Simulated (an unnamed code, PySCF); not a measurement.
Ways to break one bond of CNB(O)O [methylaminoboronic acid]:

A. CNB(O)O → [CH2]NB(O)O + H atom
B. CNB(O)O → [NH]B(O)O + [CH3] (CH3)
C. CNB(O)O [methylaminoboronic acid] → O[B]O + C[NH]
D. CNB(O)O → C[N]B(O)O + H atom
E. CNB(O)O [methylaminoboronic acid] -> CN[B]O + [OH] (HO)

Quantity: bond dissociation energy (enthalpy at 298 K, with B3LYP-D3(BJ) rigid-rotor harmonic-oscillator terms), kJ/mol. Each molecule is optimised on its own at B3LYP-D3(BJ)/def2-TZVP (unnamed code), one conformer each, not searched for the lowest. Frequencies are from the unnamed code or PySCF. Valence correlation only, unless marked. UHF or UKS for open shells. Spin-orbit coupling is left out. No relativistic terms. CBS(X,Y): correlation extrapolated as X^-3; Hartree-Fock from the larger set. The bracket is a focal-point correction in the basis named.

```tsv
	RI-HF/cc-pVQZ (unnamed code)	PBE0/def2-TZVP (unnamed code)	CCSD/cc-pVTZ (unnamed code)	RI-MP2/CBS(cc-pVTZ,cc-pVQZ)+[CCSD(T)-MP2]/cc-pVTZ (unnamed code)
A	276.3	352.1	368.1	376.6
B	242.4	383.9	374.4	399.1
C	390.3	493.9	506.0	524.6
D	316.6	417.0	430.6	446.1
E	440.6	567.6	573.4	593.6
```
